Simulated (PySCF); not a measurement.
# Bk⁹²⁺: ionisation energy

Bk⁹²⁺ [He] 2s2 2p1 (2P) → Bk⁹³⁺ [He] 2s2 (1S), as a difference of total energies. All numbers are calculated (PySCF 2.14, the spin-free X2C one-electron Hamiltonian (Gaussian nucleus), in an uncontracted even-tempered set (18 s from 84 bohr⁻², ratio 2.2; 13 p from 110 bohr⁻², ratio 2.2; 5 d from 400 bohr⁻², ratio 2.4; 5 f from 600 bohr⁻², ratio 2.4; 4 g from 890 bohr⁻², ratio 2.4)). Correlated levels: nothing frozen; virtual orbitals above 40 to 60 times the deepest correlated orbital energy dropped. The calculations carry no spin-orbit coupling.

| method | ionisation energy (eV) |
| --- | --- |
| UHF | 32336.9 |
| LDA | 32320.9 |
| PBE | 32340.0 |
| PBE0 | 32339.4 |
| r2SCAN | 32345.4 |
| B97-3 | 32337.6 |
| TPSS | 32347.4 |
| MP2 (all electrons) | 32337.3 |
| SCS-MP2 (all electrons) | 32337.1 |

A first-order spin-orbit estimate (lowest level to lowest level, LS coupling) adds 3058.8 eV.

For this ion Breit and QED terms and the two-electron picture change, all absent here, outweigh the differences among the correlated methods.

First order in ζ underestimates the shift of j = l − 1/2 levels at high Z.

For comparison: 36200 ± 400 eV (theoretical estimate listed by NIST; NIST Atomic Spectra Database, ionization energies).
